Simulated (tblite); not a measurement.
C3F5N2O2S (charge -1).
Cartesian coordinates in Å at the GFN2-xTB level; atoms count from 1:
```xyz
13
C3F5N2O2S angstrom
N     -3.424    0.187   -1.675
C     -2.735   -0.231   -0.848
N     -2.049   -0.832    0.063
S     -0.868   -0.175    0.828
O     -0.882    1.254    0.993
O     -0.487   -0.974    1.955
C      0.665   -0.400   -0.332
F      0.364   -0.114   -1.623
F      1.095   -1.685   -0.318
C      1.789    0.517    0.126
F      1.940    0.507    1.448
F      2.996    0.168   -0.381
F      1.590    1.776   -0.255
```

Computed with GFN2-xTB (tblite): harmonic, unscaled wavenumbers at the GFN2-xTB geometry, gas phase. Errors from tens to a few hundred cm⁻¹ against measured bands are possible. One conformer, not necessarily the lowest.

Harmonic wavenumbers (cm⁻¹): 30.1, 43.4, 54.7, 98.2, 117.9, 134.1, 177.3, 192.0, 241.7, 265.2, 280.5, 342.8, 381.0, 414.4, 437.5, 467.4, 484.6, 500.1, 533.8, 546.4, 564.4, 675.4, 840.2, 893.1, 1035.5, 1077.4, 1106.8, 1116.4, 1127.6, 1225.4, 1250.5, 1334.5, 2401.7.

A = 1253, B = 565.7, C = 525.1 MHz; mass 222.960 u (most abundant isotopes); point group C1, symmetry number 1.

Question: Zero-point energy?

Answer: Half the sum of the wavenumbers: 10196 cm⁻¹ = 121.97 kJ/mol.

Question: What is S at 350 K and 1 bar for an ideal gas of classical rigid rotors and harmonic oscillators?

Answer: Translation 179.62, rotation 132.27, vibration 208.13: S = 520.0 J/(mol K).

Question: And Cp and H(350 K) − H(0)?

Answer: Cp = 206.95 J/(mol K), of which vibrations give 173.69 (their classical limit is 33 R = 274.4); H(350 K) − H(0) = 47.05 kJ/mol without the zero-point energy, 35.41 from vibrations.

Question: What must be added to the electronic energy to get the Gibbs energy at 350 K and 1 bar?

Answer: ZPE + [H(350 K) − H(0)] − T·S = 121.97 + 47.05 − 182.01 = -12.99 kJ/mol.

Question: Which modes carry the vibrational entropy at 350 K?

Answer: 30.1 cm⁻¹: 25.69; 43.4 cm⁻¹: 22.66; 54.7 cm⁻¹: 20.74; 98.2 cm⁻¹: 15.91; 117.9 cm⁻¹: 14.42; 134.1 cm⁻¹: 13.37 J/(mol K); the other 27 give 95.34 together.

Question: Blend soft modes into free rotors: weight 1/[1 + (100 cm⁻¹/ν̃)⁴] for the oscillator and the rest for a rotor with moment μB/(μ + B), μ = h/(8π²ν), B = 10⁻⁴⁴ kg m². What vibrational entropy results?

Answer: 185.56 J/(mol K) in place of 208.13, which changes −T·S at 350 K by +7.90 kJ/mol.

Question: How do the functions run with temperature in this model?

Answer: 
| T (K) | S (J/(mol K)) | Cp (J/(mol K)) | H − H(0) (kJ/mol) | G − H(0) (kJ/mol) | ln q(vib) |
| --- | --- | --- | --- | --- | --- |
| 100 | 331.9 | 101.0 | 6.76 | -26.44 | 3.30 |
| 200 | 419.2 | 154.1 | 19.65 | -64.19 | 7.33 |
| 300 | 489.3 | 192.1 | 37.06 | -109.72 | 11.09 |
| 500 | 599.8 | 239.5 | 80.73 | -219.16 | 17.78 |
| 800 | 720.6 | 272.3 | 158.25 | -418.25 | 26.06 |
| 1000 | 782.6 | 282.9 | 213.86 | -568.76 | 30.70 |

q(vib) and H(0) count from the zero-point level.

Hindered rotation and anharmonicity are outside this model. Other conformers, if any are populated, would add a mixing term that is left out. The structure is chiral; the term R ln 2 for an equal mix with its mirror image is left out.
